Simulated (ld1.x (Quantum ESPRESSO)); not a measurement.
# Pseudopotential generation for Pu: TM, BLYP, scalar-relativistic.

| Item | Value |
| --- | --- |
| Element | Pu (Z = 94) |
| Generator | ld1.x (Quantum ESPRESSO) 7.5 |
| Type | norm-conserving Troullier–Martins (Kleinman–Bylander form) |
| Functional | BLYP |
| Relativity | scalar-relativistic |
| Frozen core | [Xe] 4f14 5d10 |
| Valence charge | 16 |
| Reference configuration | 5f6 6s2 6p6 6d0 7s2 7p0 |
| Partial waves | 6p (bound): rc 2.85 bohr; 6d (bound, empty): rc 3.25 bohr; 5f (bound): rc 1.80 bohr; 6s (bound): rc 2.60 bohr |
| Local potential | the s channel |
| Core correction | none |

Occupied shells without a wave of their own: 7s. They enter only through the test configuration that unscreens the potential.

All-electron outer shells of the reference configuration (BLYP, scalar-relativistic, ld1.x):

| shell | level (eV) | outermost node (bohr) | outermost maximum (bohr) |
| --- | --- | --- | --- |
| 5p | -222.76 | 0.39 | 0.67 |
| 5d | -105.72 | 0.41 | 0.76 |
| 6s | -48.83 | 0.75 | 1.29 |
| 6p | -22.17 | 0.85 | 1.56 |
| 7s | -3.75 | 1.69 | 3.47 |
| 5f | -1.75 | 0.42 | 0.99 |
| 6d | -1.19 | 1.03 | 2.51 |
| 7p | -0.87 | 2.19 | 5.31 |

Question: Is a potential produced?

Answer: No. ld1.x (Quantum ESPRESSO) 7.5 stopped with "run_pseudo: Errors in PS-KS equation": the pseudo-atom solver did not find the valence states with the expected number of nodes, which is the usual sign of a ghost state. Before that it printed "Warning: n=4, l=3 expected 0 nodes, found 1".

The calculation behind this lasted 1.5 s of wall time on one thread (processor not recorded).
